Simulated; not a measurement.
The aim was a calculation of C2H3O2 (SMILES CC([O])=O), doublet, at a GFN2-xTB geometry with B3LYP/6-311G** run with an electronic-structure code.

Input for the program:
Input:
```yaml
crystal:
  periodic: [false, false, false]
  atoms:
    - {symbol: C, position: [-0.24174372, 0.21438932, 0.00455158]}
    - {symbol: O, position_ang: [0.23038029, 1.31548410, 0.01249130]}
    - {symbol: O, position_ang: [-1.27974546, -0.38217417, 0.00729602]}
    - {symbol: C, position_ang: [1.02387385, -0.90543389, -0.01924901]}
    - {symbol: H, position_ang: [1.94922038, -0.34541071, -0.02138327]}
    - {symbol: H, position_ang: [0.88457216, -1.49737251, 0.87617804]}
    - {symbol: H, position_ang: [0.86834805, -1.47742881, -0.92490868]}
basis:
  gaussian:
    orbitals: 6-311G__.json
hamiltonian:
  xc: b3lyp
magnetization: {spin_polarized: true, initial_magnetization: 1}
```
The basis file holds 6-311G** in the JSON format of the Basis Set Exchange.

Output, abridged:

```
Error: invalid value for `crystal.atoms`: an atom of a molecule in open space has symbol and position_ang alone
```

**Question.** What went wrong, and how is it mended?

**Answer.** position was typed without its unit. The program stops before any SCF cycle: `Error: invalid value for 'crystal.atoms': an atom of a molecule in open space has symbol and position_ang alone`. Mend: position_ang.
```diff
   atoms:
-    - {symbol: C, position: [-0.24174372, 0.21438932, 0.00455158]}
+    - {symbol: C, position_ang: [-0.24174372, 0.21438932, 0.00455158]}
```
The mended run converges to -228.46829 Eh.
